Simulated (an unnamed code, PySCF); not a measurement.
C3H12Si3, SMILES [SiH3][SiH2][SiH]1CCC1. Atoms are numbered in the order given.

```xyz
18

Si    -0.9451     2.2130     0.0000
Si     1.1821     1.2252     0.0000
Si     0.9575    -1.1074     0.0000
C     -0.3869    -1.7205     1.1995
C     -1.3688    -1.6531     0.0000
C     -0.3869    -1.7205    -1.1995
H     -1.7071     1.7806    -1.2134
H     -0.8594     3.7062     0.0000
H     -1.7071     1.7806     1.2134
H      1.9320     1.6885    -1.2125
H      1.9320     1.6885     1.2125
H      2.3014    -1.7725     0.0000
H     -0.6666    -1.1486     2.0955
H     -0.1903    -2.7626     1.5002
H     -1.8938    -0.6833     0.0000
H     -2.1510    -2.4307     0.0000
H     -0.1903    -2.7626    -1.5002
H     -0.6666    -1.1486    -2.0955
```

Coordinates come from a PBE0-D3(BJ)/def2-SVP optimisation. The structure was generated by enumeration, and PubChem lists no compound with its InChIKey, so it may never have been made. The values are those of a single conformer.

Vertical ionisation energy (IE) and electron affinity (EA) in eV. Rows of orbital energies are one-electron estimates. Where ΔSCF, EOM or ADC give a negative EA the extra electron is unbound and the value depends on the basis.

```tsv
level	IE	EA
−ε(HOMO), −ε(LUMO), HF/def2-TZVP (PySCF)	___	___
−ε(HOMO), −ε(LUMO), PBE/def2-TZVP (PySCF)	6.34	0.99
ΔSCF, CAM-B3LYP/def2-SVPD (unnamed code), final states of multiplicity 2 and 2	9.32	-1.39
ΔSCF, PBE/def2-SVPD (unnamed code), final states of multiplicity 2 and 2	8.84	-0.97
```

### Question
Complete the blanks. (The exact figures need the calculation; the answer reports its results.)

### Answer

- −ε(HOMO), −ε(LUMO), HF/def2-TZVP (PySCF), IE: 9.95
- −ε(HOMO), −ε(LUMO), HF/def2-TZVP (PySCF), EA: -2.90

### Question
What vertical singlet–triplet gap does ΔSCF give with CAM-B3LYP/def2-SVPD (unnamed code) and with PBE/def2-SVPD (unnamed code)? (The exact figures need the calculation; the answer reports its results.)

### Answer
5.81 and 5.19 eV (triplet above singlet where positive).
